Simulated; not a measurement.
FH3NO2V (`[NH]=[V]([OH])([OH])[F]`). Charge 0, multiplicity 1.

```xyz
8

N     0.991    0.052   -0.861
V    -0.311    0.285    0.045
O    -1.413   -1.068   -0.188
O     0.179    0.367    1.734
F    -1.081    1.773   -0.428
H     1.776    0.033   -1.497
H    -1.241   -1.775   -0.813
H     1.098    0.332    2.009
```

Question: What are the harmonic wavenumbers in cm⁻¹ at PBE0-D4/def2-TZVP (finite differences of forces, unscaled)? (An estimate is asked.)

Answer: The calculation gave: 216, 229, 257, 272, 279, 387, 389, 463, 479, 686, 687, 731, 798, 834, 1107, 3626, 3904, 3908.

Question: Is this a minimum?

Answer: Yes, all 18 modes are real.

Question: Give the ideal-gas thermochemistry at 298.15 K and 1 bar (rigid rotor, harmonic oscillator; point group Cs, symmetry number 1).

Answer: Zero-point energy 115.2 kJ/mol; H(298) − E = 135.8 kJ/mol; entropy 335.3 J/(mol·K), of which translation 168.5, rotation 110.2, vibration 56.6; G(298) − E = 35.8 kJ/mol.

Question: And at 400, 500, 600, 800 and 1000 K?

Answer: 
```tsv
T (K)	H − E (kJ/mol)	S (J/mol/K)	G − E (kJ/mol)
400	147.9	370.0	-0.1
500	160.9	399.1	-38.6
600	174.7	424.3	-79.8
800	203.8	466.0	-169.0
1000	234.1	499.8	-265.7
```

Wall times of runs on this molecule (8 atoms): PBE0-D4/def2-TZVP relaxation, 1.7 min; PBE0-D4/def2-TZVP vibrational analysis, 7.5 min. They ran on 2 threads (processor not recorded). The program was a development build.
